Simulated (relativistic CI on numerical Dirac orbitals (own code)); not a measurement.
**Level scheme of Fm LIV**

These numbers are calculated, not measured: Dirac-Coulomb-Breit CI, separate exchange-only KLI orbitals for each configuration, QED by a radiative potential, unscaled Slater integrals (own radial code, finite nucleus).

CI space (outside the closed core [Ar] 3d10): 4s2.4p6.4d10.4f, 4s2.4p6.4d9.4f2, 4s2.4p5.4d10.4f2, 4s2.4p6.4d10.5s, 4s2.4p4.4d10.4f3, 4s2.4p6.4d10.5p, 4s.4p6.4d10.4f2, 4s2.4p6.4d9.4f.5s, 4s2.4p6.4d10.5d, 4s2.4p6.4d8.4f2.5s, 4s2.4p6.4d9.5s2, 4s2.4p6.4d9.4f.5p, 4s2.4p6.4d10.5f, 4p6.4d10.4f3, 4s2.4p6.4d9.5s.5p, 4s2.4p6.4d10.5g. Levels of other configurations are missing.

The lowest level is 4s2.4p6.4d10.4f 2F°_5/2, with 100 % of that term; Hund's rules for 4s2.4p6.4d10.4f give 2F° with J = 5/2, in agreement.

```csv
No.,Configuration,Term,J,E (Ry),%,Next component (%),jj configuration (%)
1,4s2.4p6.4d10.4f,2F°,5/2,0.0000,100,,4f5/2 (100)
2,4s2.4p6.4d10.4f,2F°,7/2,1.8290,100,,4f7/2 (100)
3,4d9.4f2(3H),4F,5/2,23.8286,37,31 4G,4d5/2^5 4f5/2^2 (98)
4,4d9.4f2(3H),4F,3/2,23.8344,86,11 2D,4d5/2^5 4f5/2^2 (93)
5,4d9.4f2(3H),4G,7/2,24.1155,35,23 2F,4d5/2^5 4f5/2^2 (95)
6,4d9.4f2(3H),2K,13/2,24.2783,45,32 4K,4d5/2^5 4f5/2^2 (99)
7,4d9.4f2(3H),4H,9/2,24.4401,32,24 2G,4d5/2^5 4f5/2^2 (98)
8,4d9.4f2(1D),2D,5/2,24.5407,24,24 4F,4d5/2^5 4f5/2^2 (95)
9,4d9.4f2(3H),4I,11/2,24.5912,31,27 2I,4d5/2^5 4f5/2^2 (99)
10,4d9.4f2(3F),4D,3/2,24.8395,36,19 4F,4d5/2^5 4f5/2^2 (93)
11,4d9.4f2(3F),4G,7/2,24.8734,33,23 2F,4d5/2^5 4f5/2^2 (96)
12,4d9.4f2(3F),4P,1/2,25.0503,56,22 4D,4d5/2^5 4f5/2^2 (92)
13,4d9.4f2(3F),2H,9/2,25.1433,30,26 4H,4d5/2^5 4f5/2^2 (97)
14,4d9.4f2(3H),4F,7/2,25.5515,41,25 4D,4d5/2^5 4f5/2 4f7/2 (98)
15,4d9.4f2(3F),4F,9/2,25.8172,43,37 4G,4d5/2^5 4f5/2 4f7/2 (94)
16,4d9.4f2(3H),4K,15/2,25.8367,70,25 2K,4d5/2^5 4f5/2 4f7/2 (100)
17,4d9.4f2(3H),4F,5/2,25.8708,46,37 2F,4d5/2^5 4f5/2 4f7/2 (93)
18,4d9.4f2(1S),2D,5/2,26.0101,27,26 4D,4d5/2^5 4f5/2^2 (83)
19,4d9.4f2(3F),4H,11/2,26.0225,50,32 4G,4d5/2^5 4f5/2 4f7/2 (98)
20,4d9.4f2(1I),2G,7/2,26.0560,37,33 4D,4d5/2^5 4f5/2 4f7/2 (97)
21,4d9.4f2(3F),4H,13/2,26.1331,39,33 2I,4d5/2^5 4f5/2 4f7/2 (99)
22,4d9.4f2(3H),2H,9/2,26.2799,45,30 2G,4d5/2^5 4f5/2 4f7/2 (98)
23,4d9.4f2(1I),2L,17/2,26.3064,67,33 4K,4d5/2^5 4f5/2 4f7/2 (95)
24,4d9.4f2(3F),4D,5/2,26.3158,34,29 2F,4d5/2^5 4f5/2 4f7/2 (93)
25,4d9.4f2(3H),4I,13/2,26.3675,41,26 2K,4d5/2^5 4f5/2 4f7/2 (100)
26,4d9.4f2(1G),2H,11/2,26.4106,34,26 2I,4d5/2^5 4f5/2 4f7/2 (99)
27,4d9.4f2(3H),4G,9/2,26.4130,51,21 2H,4d5/2^5 4f5/2 4f7/2 (97)
28,4d9.4f2(1G),2D,3/2,26.4147,59,16 2P,4d5/2^5 4f5/2 4f7/2 (96)
29,4d9.4f2(3F),2G,7/2,26.4419,29,27 2F,4d5/2^5 4f5/2 4f7/2 (95)
30,4d9.4f2(3F),4D,1/2,26.5207,45,41 2P,4d5/2^5 4f5/2 4f7/2 (98)
31,4d9.4f2(3F),4P,3/2,26.7654,42,33 2D,4d5/2^5 4f5/2 4f7/2 (96)
32,4d9.4f2(3F),4H,11/2,26.7982,57,18 2H,4d5/2^5 4f5/2 4f7/2 (98)
33,4d9.4f2(3P),4D,7/2,26.9516,33,29 2G,4d5/2^5 4f5/2 4f7/2 (99)
34,4d9.4f2(1I),2H,9/2,26.9584,41,37 2G,4d5/2^5 4f5/2 4f7/2 (97)
35,4d9.4f2(1I),2K,15/2,27.1916,51,38 4I,4d5/2^5 4f5/2 4f7/2 (86)
36,4d9.4f2(1D),2D,5/2,27.2024,35,20 2F,4d5/2^5 4f5/2 4f7/2 (87)
37,4d9.4f2(3P),4F,9/2,27.3070,41,31 2G,4d5/2^5 4f5/2 4f7/2 (97)
38,4d9.4f2(1I),2I,13/2,27.3232,55,28 4H,4d5/2^5 4f5/2 4f7/2 (86)
39,4d9.4f2(1I),2H,11/2,27.3966,50,30 2I,4d5/2^5 4f5/2 4f7/2 (89)
40,4d9.4f2(3P),4F,7/2,27.4725,50,32 2F,4d5/2^5 4f5/2 4f7/2 (94)
41,4d9.4f2(3P),2P,1/2,27.5517,44,28 4P,4d5/2^5 4f5/2 4f7/2 (89)
42,4d9.4f2(3P),2P,3/2,27.5714,32,24 4D,4d5/2^5 4f5/2 4f7/2 (96)
43,4d9.4f2(3H),4G,5/2,27.6508,39,25 2D,4d5/2^5 4f5/2 4f7/2 (73)
44,4d9.4f2(3P),2F,5/2,27.6648,40,35 4P,4d5/2^5 4f5/2 4f7/2 (97)
45,4d9.4f2(3H),4K,17/2,27.6775,67,33 2L,4d5/2^5 4f7/2^2 (95)
```

Energies count from the lowest computed level; ° marks odd parity. Percentages are summed over parent terms; the parents shown are those of the largest component, closed shells are left out there. Filled j subshells are mostly left out of the jj labels.

The mean weight of the leading LS term, summed over parents, in these 45 levels is 46 %, and that of the leading jj configuration (from the same eigenvectors) 95 %, so jj coupling describes them better and the LS labels are nominal.

At this charge energies of transitions that change n are usually good to better than 1 %, and those within a shell (Δn = 0) to a few per cent.

LS names give the leading component of a level, which can be under half, so a name can repeat, a term be missing and a line seem to break the LS rules.

Cost: the calculation behind this took 2.6 s of wall time on one thread (processor not recorded).
